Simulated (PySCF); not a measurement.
Stepwise substitution at one centre (In CH3-N(CH3)2). All species are isolated molecules in the gas phase. One relaxed conformer stands for each flexible species; it need not be the lowest. Strings in code marks are SMILES.

The S1–T1 gap (TDA) from two functionals at the same geometries (B3LYP-D3(BJ)/def2-SVP), both in PySCF: PBE-D3(BJ)/def2-TZVP and ωB97X-D3(BJ)/def2-TZVP. Excitations are Tamm–Dancoff values on a coarser integration grid. The basis has no diffuse functions, so Rydberg states are missing or too high.

```tsv
species	PBE-D3(BJ)/def2-TZVP (eV)
0 of 3 CH3 replaced by N(CH3)2	0.22
2 of 3 CH3 replaced by N(CH3)2	0.24
3 of 3 CH3 replaced by N(CH3)2	0.42
```

Q: What does ωB97X-D3(BJ)/def2-TZVP give for each?

A: 
- 0 of 3 CH3 replaced by N(CH3)2: 0.21
- 2 of 3 CH3 replaced by N(CH3)2: 0.36
- 3 of 3 CH3 replaced by N(CH3)2: 0.50
Over these rows, drawn at random from the members with no instability flagged (it was tested for open shells, ions and some series alone), PBE minus ωB97X-D3(BJ): mean -0.06 eV, from -0.11 eV to +0.01 eV.
